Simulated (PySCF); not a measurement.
# Computed structure and properties of Pt(CO)2

System: Pt(CO)2 (singlet); start: template (D∞h). Method: PySCF 2.14.0, RKS PBE0, Pt def2-SVP with ECP60, C def2-SVP, O def2-SVP; non-relativistic Hamiltonian with scalar-relativistic core potentials where named; density fitting; no spin-orbit coupling.

Input of the relaxation:

```python
mol = gto.M(atom='''
Pt     0.00000     0.00000     0.00000
C      0.00000     0.00000     1.93200
O      0.00000     0.00000     3.08200
C      0.00000     0.00000    -1.93200
O      0.00000     0.00000    -3.08200''',
    basis={'Pt': 'def2-SVP', 'C': 'def2-SVP', 'O': 'def2-SVP'},
    ecp={'Pt': 'def2-SVP'},
    charge=0, spin=0)
mf = dft.RKS(mol, xc='PBE0')
mf.grids.atom_grid = (50, 194)
mf = mf.density_fit()  # fitting sets: Pt def2-universal-JKFIT, C def2-universal-JKFIT, O def2-universal-JKFIT
mf.conv_tol = 1e-08; mf.max_cycle = 55
mf.kernel(dm0)  # dm0: converged density of the start geometry
# quasi-Newton relaxation in Cartesian coordinates to a largest gradient under 0.00045 Eh/bohr, steps kept in the point group
```

Run from Python with OMP_NUM_THREADS=2; the lines above give its settings. Where DIIS fails, smearing, a level shift and second-order steps follow.
It took 6 s on 2 threads of Arm Neoverse V2, on a shared host, from the converged density of the start.

Course of the relaxation:

```
step  energy above end (eV)  largest force component within the symmetry (eV/Å)
   0                 0.0355                                               1.761
   1                 0.0320                                               2.118
   2                 0.0001                                               0.116
   3                 0.0000                                               0.006
```

Relaxed geometry (D∞h):

```xyz
5

Pt    0.0000    0.0000    0.0000
C     0.0000    0.0000    1.9132
O     0.0000    0.0000    3.0489
C     0.0000    0.0000   -1.9132
O     0.0000    0.0000   -3.0489
```

| contact | Å |
| --- | --- |
| Pt1–C2 (CO) | 1.913 |
| Pt1–C4 (CO) | 1.913 |

On the finer grid (75, 302):

* HOMO: -7.09 eV
* LUMO: -2.50 eV
* Dipole about the centre of mass: 0.00 D
* Set of Mulliken populations of Pt1 outside the core potential: s 3.16, p 6.08, d 9.02, f 0.01
* D3(BJ) dispersion energy (not in the energies): -0.097 eV

| atom | Mulliken (e) | Löwdin (e) | spin (e) |
| --- | --- | --- | --- |
| Pt1 | -0.27 | -0.47 | 0.00 |
| C2 | 0.15 | 0.15 | 0.00 |
| O3 | -0.02 | 0.09 | 0.00 |
| C4 | 0.15 | 0.15 | 0.00 |
| O5 | -0.02 | 0.09 | 0.00 |

On the grid (50, 194), as all that follows. Harmonic modes: 2 unstable but soft, so probably a saddle point, though modes this soft are near the noise (counted below −25 cm⁻¹); lowest -28 cm⁻¹ (negative: unstable), highest 2275 cm⁻¹, zero-point energy 0.428 eV.

Taking off one CO (charge 0, singlet; the rest: singlet) in vacuum, both parts rigid, costs 2.33 eV; the small basis without counterpoise inflates it.

Rigid scan of CO along the line from its metal:

| distance to C2 (Å) | energy (eV) |
| --- | --- |
| 1.61 | 1.608 |
| 1.71 | 0.581 |
| 1.81 | 0.119 |
| 1.91 | 0.000 |
| 2.01 | 0.080 |
| 2.11 | 0.264 |
| 2.31 | 0.734 |
| 2.61 | 1.353 |
| 3.01 | 1.848 |
| 3.51 | 2.121 |

One start shape was tried, so this needn't be the lowest isomer.
